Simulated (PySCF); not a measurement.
## $^{33}$S chemical shifts

Theoretical values (PySCF): σ from GIAO-PBE0/pcSseg-1, coordinates at the GFN2-xTB level. Relativity neglected, isolated molecule, rapidly exchanging positions averaged, single conformer.

Shieldings were converted by a linear fit to measured shifts: $^{33}$S: δ = 158.28 − 0.937σ (rms 33.3 ppm, 20 shifts vs sulfate, solution or neat liquid). A few per cent of atoms miss by over 2 rms, more outside the fitted compound classes.

(1) Give the $^{33}$S shifts of `Cc1cc(S[SiH3])cnn1`, `C=N[Si@@H]1CCN[Si@H]1SC`, `CC[C@@H]1C=CS(=O)(=O)C1`, `CC(C)S[Si@H](O)C#C[SiH3]`, `C=C[SiH2]S[Si](C)(C)C=O`.

(2) Order these by $^{33}$S shift, lowest first.
A. C=C1[C@@H](C[SiH3])CS[Si@@H]1O
B. C#C/C=C/C(=S)CC=C
C. CC[Si@H](CC#N)S[SiH2]N
D. CC(C)O[Si@@H](S)C#C[SiH3]
E. c1ccc2c(c1)CCS2
F. [SiH3][Si@@H](P)C1CSC1

## Answers

(1) 
| compound | environment | δ (ppm) |
| --- | --- | --- |
| Cc1cc(S[SiH3])cnn1 | sulfur bonded to C, Si | -416 |
| C=N[Si@@H]1CCN[Si@H]1SC | sulfur bonded to C, Si | -497 |
| CC[C@@H]1C=CS(=O)(=O)C1 | sulfone sulfur | 17 |
| CC(C)S[Si@H](O)C#C[SiH3] | sulfur bonded to C, Si | -364 |
| C=C[SiH2]S[Si](C)(C)C=O | sulfur bonded to 2 Si | -596 |

(2) C (-572 ppm, sulfur bonded to 2 Si), D (-516 ppm, sulfur bonded to Si, H), A (-440 ppm, sulfur bonded to C, Si, in a 5-membered ring), F (-315 ppm, sulfide sulfur), E (-252 ppm, sulfide sulfur), B (876 ppm, thione sulfur).

Run times: 11 timed runs behind this (PBE0/pcSseg-1 NMR shielding; inputs of 17 to 21 atoms) took 33 s to 3.4 min of wall time each (median 81 s), on one thread of various Arm Neoverse and Intel Xeon processors (where recorded). Some hosts were shared, so the times are rough.
